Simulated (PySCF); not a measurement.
Isomers of C5H16Si3, one GFN2-xTB conformer each. Single-point energies are computed at PBE0/pcSseg-1 (PySCF, gas phase, no added dispersion term), electronic only.

```csv
SMILES,GFN2-xTB relative energy (kcal/mol)
C=C[C@H]([SiH3])C[SiH2]C[SiH3],0.0
CCC[Si@H]1[SiH2][C@@H](C)[SiH2]1,6.6
```

Conformers: `[CH2:1]=[CH:2][C@H:3]([SiH3:4])[CH2:5][SiH2:6][CH2:7][SiH3:8]` with C1–C2–C3–Si4 -105°, C2–C3–C5–Si6 58°, C3–C5–Si6–C7 175°, C5–Si6–C7–Si8 -61°; `[CH3:1][CH2:2][CH2:3][Si@H:4]1[SiH2:5][C@@H:6]([CH3:7])[SiH2:8]1` with C1–C2–C3–Si4 62°, C2–C3–Si4–Si5 179°.

Q: What does PBE0/pcSseg-1 give for the same structures?

A: 
```tsv
SMILES	PBE0/pcSseg-1 E (Eh)	PBE0/pcSseg-1 (kcal/mol)	GFN2-xTB (kcal/mol)	point group
CCC[Si@H]1[SiH2][C@@H](C)[SiH2]1	-1067.96108	0.0	6.6	C1
C=C[C@H]([SiH3])C[SiH2]C[SiH3]	-1067.93181	18.4	0.0	C1
```

GFN2-xTB puts C=C[C@H]([SiH3])C[SiH2]C[SiH3] lowest instead. As drawn, the lower has a four-membered ring and an Si–Si bond, which the higher lacks; the higher has a C=C bond outside aromatic rings, which the lower lacks.

Q: Which frontier levels, dipoles and rotational constants go with these structures?

A: 
| SMILES | HOMO (eV, PBE0/pcSseg-1) | LUMO (eV) | dipole (D) | A, B, C (MHz) |
| --- | --- | --- | --- | --- |
| CCC[Si@H]1[SiH2][C@@H](C)[SiH2]1 | -7.35 | -0.74 | 0.79 | 1856, 692.1, 589.7 |
| C=C[C@H]([SiH3])C[SiH2]C[SiH3] | -7.19 | 0.09 | 0.84 | 1952, 509.2, 450.8 |

Timing: of two timed runs behind this (PBE0/pcSseg-1 NMR shielding; inputs of 24 atoms), the shorter took 1.7 min of wall time and the longer 1.8 min, on one thread of Arm Neoverse N1. The hosts were shared, so the times are rough.
